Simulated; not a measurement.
Reactions of `NB[SiH2]O`.

Isolated molecules relaxed with PBE0-D4/def2-TZVP; ΔE leaves out vibrations. CBS: MP2 limit from def2 TZ/QZ plus the TZ coupled-cluster correction, frozen cores. This one scheme is used for every species. Double bonds are as drawn, so ΔE can hold a change between cis and trans. Functionals use def2-TZVPP. Scalar relativity is left out up to krypton. One conformer a species, not always the lowest. Close contacts that the SMILES don't draw, and that count in the energies: Zn···S 2.57 Å in `N[C](=S)[ZnH]`.

```
                                                                       reaction  r2SCAN-D4 (kcal/mol)  B2PLYP (kcal/mol)  CCSD(T)/CBS(def2) (kcal/mol)
                `NB[SiH2]O` + `C#CC(=C)[SiH3]` → `NB[SiH2][SiH3]` + `C#CC(=C)O`                  28.0               32.2                          32.5
                    `NB[SiH2]O` + `[SiH3]C1C=C1` → `NBC1C=C1` + `O[SiH2][SiH3]`                  -9.3               -8.3                          -8.2
                        `NB[SiH2]O` + `N[SiH]1NP1` → `NB[SiH2]N` + `O[SiH]1NP1`                   0.5                0.6                           0.6
                  `NB[SiH2]O` + `O[SiH2][SiH3]` → `O[SiH2]O[SiH2][SiH3]` + `BN`                 -36.8              -38.3                         -38.0
                                `NB[SiH2]O` + `CC(C)S` → `CC(C)BN` + `O[SiH2]S`                 -31.3              -31.0                         -30.7
`NB[SiH2]O` + `O[SiH](O)/C=C\[SiH2]Cl` → `O[SiH2]/C=C\[SiH](O)O` + `NB[SiH2]Cl`                  -3.2               -2.8                          -2.6
                            `NB[SiH2]O` + `N=C(F)Cl` → `N=C(Cl)BN` + `O[SiH2]F`                 -60.4              -63.3                         -64.8
                 `NB[SiH2]O` + `N[C](=S)[ZnH]` → `O[SiH2][BH][ZnH]` + `NC(N)=S`                  40.2               40.9                          41.1
                    `NB[SiH2]O` + `C[SiH](F)CCl` → `CB[SiH2]O` + `N[SiH](F)CCl`                  19.3               19.5                          19.0
                                  `NB[SiH2]O` + `CCNCC` → `CCNBN` + `CC[SiH2]O`                 -43.4              -43.7                         -42.9
```

Largest T1 diagnostic: 0.019, for `N[C](=S)[ZnH]`.

Wall-clock times of runs on species here (5 to 16 atoms): PBE0-D4/def2-TZVPP single point (30 runs), 0.65 to 4.7 s each on 2 to 4 threads, plus one NVIDIA H100 GPU for 2 of the runs; r2SCAN-D4/def2-TZVPP single point (30 runs), 1.1 to 8 s each on 2 to 4 threads, plus one NVIDIA H100 GPU for 2 of the runs; CCSD(T)/def2-TZVPP single point (28 runs), 2.1 s to 18 min each on 2 to 4 threads, plus one NVIDIA H100 GPU for 3 of the runs; PBE0-D4/def2-TZVP vibrational analysis (21 runs), 9 s to 4 min each on 2 to 4 threads. They ran on various AMD EPYC, Arm Neoverse and Intel Xeon processors (where recorded). Some hosts and some GPUs were shared with other jobs. The program was a development build.
